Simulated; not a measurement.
Computed with an electronic-structure code on PBE0-D4/def2-TZVP structures; ΔE is electronic, products minus reactants. CCSD(T)/CBS is the MP2 limit (def2-TZVPP, def2-QZVPP) plus CCSD(T) − MP2 in def2-TZVPP, frozen cores. Functionals use def2-TZVPP. def2 core potentials past Kr. For Sn outer-core shells are correlated without core-valence functions, which leaves a few kJ/mol of doubt a bond. One conformer a species, not always the lowest.

`B[CH2][SnH2][Cl]` + `BNCC` → `BN(B)CC` + `[CH3][SnH2][Cl]`  (ligand exchange at a B–C bond)

`B[CH2][SnH2][Cl]`:

Z-matrix (Å, degrees):
```
Sn
C 1 2.183
B 1 2.815 2 32.4
Cl 1 2.333 2 104.8 3 -104.3
H 1 1.701 2 116.3 3 12.4
H 1 1.702 2 109.5 3 141.7
H 2 1.091 1 103.8 3 -122.2
H 2 1.091 1 101.3 3 121.3
H 3 1.198 1 105.3 2 -117.1
H 3 1.199 1 108.3 2 114.7
```

`BNCC`:

```xyz
12

B     0.057   -0.079   -2.006
N     0.529    0.214   -0.740
C    -0.256    0.552    0.429
C    -0.106   -0.463    1.547
H     0.842   -0.355   -2.867
H    -1.124   -0.049   -2.206
H     1.523    0.182   -0.564
H    -1.298    0.617    0.112
H     0.030    1.547    0.792
H     0.936   -0.543    1.870
H    -0.701   -0.172    2.416
H    -0.433   -1.451    1.218
```

`BN(B)CC`:

Z-matrix (Å, degrees):
```
C
C 1 1.515
N 1 1.468 2 111.8
H 1 1.092 2 110.1 3 -120.8
H 1 1.092 2 110.1 3 120.8
H 2 1.092 1 110.8 3 180.0
H 2 1.093 1 110.7 3 -59.9
H 2 1.093 1 110.7 3 59.9
B 3 1.418 1 119.5 2 -89.6
B 3 1.418 1 119.5 2 89.0
H 9 1.199 3 119.1 1 -1.6
H 9 1.193 3 119.2 1 178.6
H 10 1.199 3 119.1 1 1.7
H 10 1.193 3 119.2 1 -178.6
```

`[CH3][SnH2][Cl]`:

Z-matrix (Å, degrees):
```
C
Sn 1 2.127
H 1 1.091 2 110.1
H 1 1.089 2 109.2 3 -120.2
H 1 1.089 2 109.3 3 120.2
Cl 2 2.342 1 105.7 3 179.3
H 2 1.705 1 113.6 3 64.1
H 2 1.705 1 113.7 3 -65.4
```

Problem. Is it downhill or uphill in electronic energy at CCSD(T)/CBS, and by how much? (Estimate.)

Solution. The program gave: Downhill: ΔE = -0.73 eV.

Problem. What do these levels give: r2SCAN-D4, B2PLYP, PBE, HF/def2-TZVPP, MP2/def2-TZVPP, SCS-MP2/def2-TZVPP? (Best estimate.)

Solution. The program gave: r2SCAN-D4 -0.68, B2PLYP -0.75, PBE -0.62, HF/def2-TZVPP -0.86, MP2/def2-TZVPP -0.76, SCS-MP2/def2-TZVPP -0.78 eV.

Largest T1 diagnostic among the species: 0.012.

From PBE to PBE0 (25 % exact exchange), in def2-TZVPP and without D4, ΔE moves by −0.05 eV. In def2-TZVPP, CCSD(T) changes the Hartree–Fock value by +0.12 eV (the triples alone add +0.02 eV) and MP2 changes it by +0.11 eV.

Wall times of runs on species here (8 to 14 atoms): PBE0-D4/def2-TZVPP single point (4 runs), 2.1 to 3.3 s each; r2SCAN-D4/def2-TZVPP single point (4 runs), 4.4 to 6.5 s each; PBE0-D4/def2-TZVP relaxation (4 runs), 13 to 45 s each; MP2/def2-QZVPP single point (4 runs), 12 to 32 s each; CCSD(T)/def2-TZVPP single point (4 runs), 31 s to 2.7 min each; PBE0-D4/def2-TZVP vibrational analysis (3 runs), 74 s to 2.9 min each. They ran on 2 to 4 threads of AMD EPYC 7B13 or Arm Neoverse V1 (where recorded). Some hosts were shared with other jobs. The program was a development build.
